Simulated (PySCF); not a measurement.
CClF₂, SMILES Cl[C](F)F (connectivity only; charge and spin as stated), charge +1, multiplicity 1. Atoms are numbered in the order given.

```xyz
4

F      0.0000     1.0592    -1.0414
C      0.0000     0.0000    -0.3777
F      0.0000    -1.0592    -1.0414
Cl     0.0000     0.0000     1.2360
```
Charge +1, spin multiplicity 1.

The structure is a stationary point at ωB97X-D3(BJ)/def2-TZVP. The spin state was assumed, not searched. The isomer is the one that the SMILES or the coordinates give; other isomers of the formula were not compared.

Computed with r2SCAN/def2-TZVPD (PySCF).

Mulliken values depend strongly on the basis, most of all with diffuse functions as here. ESP charges are fitted to the potential on shells at 1.4 to 2.0 van der Waals radii. Atomic charges (e):

| atom | IAO | Mulliken | ESP fit | meta-Löwdin |
|---|---|---|---|---|
| F1 | [?] | 0.01 | 0.13 | -0.05 |
| C2 | [?] | 0.87 | 0.33 | 0.71 |
| F3 | [?] | 0.01 | 0.13 | -0.05 |
| Cl4 | [?] | 0.11 | 0.42 | 0.39 |

Question: Fill in the missing entries. (The exact figures need the calculation; the answer reports its results.)

Answer: 
- F1, IAO: -0.07
- C2, IAO: 0.73
- F3, IAO: -0.07
- Cl4, IAO: 0.40
